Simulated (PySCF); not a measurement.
CH5GaO2, SMILES C[O][GaH][OH]. Atoms are numbered in the order given.

```xyz
9

Ga    -0.3708     0.5687     0.0000
H     -1.6266     1.4927     0.0000
O      1.3670     1.0594     0.0000
H      1.4752     2.0278     0.0000
O     -0.5836    -1.2117     0.0000
C      0.4990    -2.1233     0.0000
H      0.4441    -2.7814     0.8971
H      0.4441    -2.7814    -0.8971
H      1.4973    -1.6303     0.0000
```

Coordinates come from a PBE-D3(BJ)/def2-SVP optimisation. One conformer was computed; it need not be the lowest.

Two levels are set side by side: PBE/pcSseg-1 (PySCF) and HF/pcSseg-1 (PySCF). GIAO shifts against H2O (¹⁷O), TMS (¹H), TMS (¹³C) at the same level; non-relativistic, no solvent, atoms listed together averaged. Differences are taken from unrounded values.

```csv
quantity,HF,PBE,PBE minus HF
δ(¹H) of H2 (ppm),4.82,5.92,1.10
δ(¹⁷O) of O3 (ppm),32.4,104.6,72.3
δ(¹H) of H4 (ppm),2.31,3.36,1.05
δ(¹⁷O) of O5 (ppm),11.8,108.5,96.7
δ(¹³C) of C6 (ppm),54.1,63.4,9.2
```

Rough cost on one machine, each run with all the roots and properties that it gave: HF against PBE within a factor of 2.
